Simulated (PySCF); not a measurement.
C3H9MgN, SMILES C[CH](C)[Mg][NH2]. Atoms are numbered in the order given.

```xyz
14

Mg     0.0515     0.7964     0.6751
C     -0.2794    -0.4683    -1.0002
C     -1.2285    -1.6327    -0.6772
C      1.0312    -0.9877    -1.6112
H     -0.7752     0.1649    -1.7617
H     -1.4171    -2.2690    -1.5662
H     -0.8144    -2.3025     0.0982
H     -2.2139    -1.2905    -0.3159
H      1.7023    -0.1729    -1.9340
H      0.8470    -1.6225    -2.5022
H      1.6008    -1.6131    -0.9001
N      0.3468     1.9286     2.1723
H      1.1380     2.5537     2.3162
H     -0.2529     2.0267     2.9897
```
Charge 0, spin multiplicity 1.

Geometry optimised at B3LYP-D3(BJ)/def2-SVP. The structure was generated by enumeration; whether it is a known compound was not checked. The values are those of a single conformer.

All values below come from HF/def2-TZVP in PySCF.

ESP charges are fitted to the potential on shells at 1.4 to 2.0 van der Waals radii. Atomic charges (e):

```csv
atom,IAO,Löwdin,meta-Löwdin,ESP fit,Mulliken
Mg1,1.51,(withheld),1.37,1.07,0.88
C2,-0.66,-0.47,-0.57,-0.17,-0.36
C3,-0.34,-0.31,-0.27,-0.10,-0.32
C4,-0.34,-0.31,-0.27,-0.11,-0.32
H5,0.08,0.13,0.06,-0.06,0.09
H6,0.09,0.10,0.07,0.04,0.09
H7,0.10,0.11,0.07,-0.01,0.09
H8,0.10,0.11,0.07,-0.01,0.09
H9,0.10,0.11,0.07,0.00,0.09
H10,0.09,0.10,0.07,0.04,0.09
H11,0.10,0.11,0.07,-0.01,0.09
N12,-1.30,(withheld),-1.16,-1.56,-0.97
H13,0.23,(withheld),0.20,0.43,0.23
H14,0.23,(withheld),0.20,0.44,0.23
```

**Question.** Some entries are withheld; supply them. (Estimate from the structure and the level; the computed values follow.)

**Answer.** 
- Mg1, Löwdin: 0.59
- N12, Löwdin: -0.54
- H13, Löwdin: 0.14
- H14, Löwdin: 0.14
